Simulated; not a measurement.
Species: the radon ion Rn+. Configuration: [Xe] 4f13 5d10 6s2 6p6 (not the ground configuration).

Calculated with a radial shooting solver on a logarithmic mesh with Libxc functionals: scalar-relativistic Kohn-Sham, SCAN, spin-polarised, spherical densities, finite nucleus; open shells are filled with parallel spins first (spin-orbit coupling, left out, can overturn this in heavy ions); meta-GGA in the generalised Kohn-Sham scheme; Fermi nuclear charge, rms radius 5.6915 fm.

Energy parts (hartree):
total: -23542.4168
kinetic: 26980.8588
electron-nucleus: -58965.7974
Hartree: 8861.8670
exchange-correlation: -419.3452

Orbitals (lengths in bohr, moments of r in powers of bohr; r(max) is where P^2 peaks):
orbital  occ.  eigenvalue (hartree)      <r>    r(max)
1s up       1             -3627.100  0.01504  0.009125
1s down     1             -3627.100  0.01504  0.009125
2s up       1             -662.7870  0.06323   0.05338
2s down     1             -662.7843  0.06323   0.05338
2p up       3             -562.2304  0.05800   0.04490
2p down     3             -562.2281  0.05799   0.04490
3s up       1             -164.1762   0.1630    0.1506
3s down     1             -164.1395   0.1630    0.1506
3p up       3             -135.6026   0.1659    0.1518
3p down     3             -135.5620   0.1659    0.1517
3d up       5             -108.1095   0.1507    0.1240
3d down     5             -108.0751   0.1507    0.1240
4s up       1             -40.34450   0.3555    0.3370
4s down     1             -40.27110   0.3556    0.3370
4p up       3             -30.91184   0.3798    0.3567
4p down     3             -30.84271   0.3800    0.3568
4d up       5             -20.51128   0.3962    0.3610
4d down     5             -20.44390   0.3965    0.3610
4f up       7              -9.25435   0.4015    0.3190
4f down     6              -9.18282   0.4021    0.3192
5s up       1              -8.31233   0.7608    0.7142
5s down     1              -8.29671   0.7616    0.7149
5p up       3              -5.50780   0.8558    0.7915
5p down     3              -5.49630   0.8567    0.7923
5d up       5              -2.35058    1.040    0.9110
5d down     5              -2.34225    1.042    0.9124
6s up       1              -1.24868    1.793     1.597
6s down     1              -1.24484    1.796     1.599
6p up       3              -0.65333    2.238     1.941
6p down     3              -0.65154    2.242     1.944

The highest occupied level is 6p down at -17.729 eV. Spin moment in Bohr magnetons: 1. Summed over all electrons, <r^2> = 65.94 bohr^2, which gives a Langevin (diamagnetic) susceptibility term of -52.2 x 10^-6 cm^3/mol. The density falls to 0.001 e/bohr^3 at r = 4.20 bohr.

The calculation behind this took 0.36 s of wall time on one thread (processor not recorded).
